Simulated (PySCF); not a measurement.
## How methods differ on the excitation energy of At²⁺

At²⁺ [Xe] 4f14 5d10 6s2 6p3 (4S) → At²⁺ [Xe] 4f14 5d10 6s1 6p4 (4P), as a difference of total energies. Calculation: PySCF 2.14, in aug-cc-pVTZ-DK3 (9s8p6d3f, 84 functions); scalar relativity by spin-free X2C-1e. Correlated levels: valence: [Xe] 4f14 5d10 frozen. The calculations carry no spin-orbit coupling.

```json
{"method": "UHF", "excitation energy (eV)": "13.650"}
{"method": "LDA", "excitation energy (eV)": "14.186"}
{"method": "PBE", "excitation energy (eV)": "14.042"}
{"method": "PBE0", "excitation energy (eV)": "13.998"}
{"method": "r2SCAN", "excitation energy (eV)": "13.964"}
{"method": "M06", "excitation energy (eV)": "13.670"}
{"method": "r2SCAN0", "excitation energy (eV)": "13.944"}
{"method": "MP2 (valence)", "excitation energy (eV)": "13.472"}
{"method": "SCS-MP2 (valence)", "excitation energy (eV)": "13.434"}
```

Q: How much does correlation contribute at MP2 (valence)?

A: 13.472 − (13.650) = -0.178 eV, measured against UHF.

Spin-orbit coupling is strong in these open shells (close to jj coupling). The scalar numbers leave it out and a first-order estimate fails, so it can dominate the gap to the real levels.
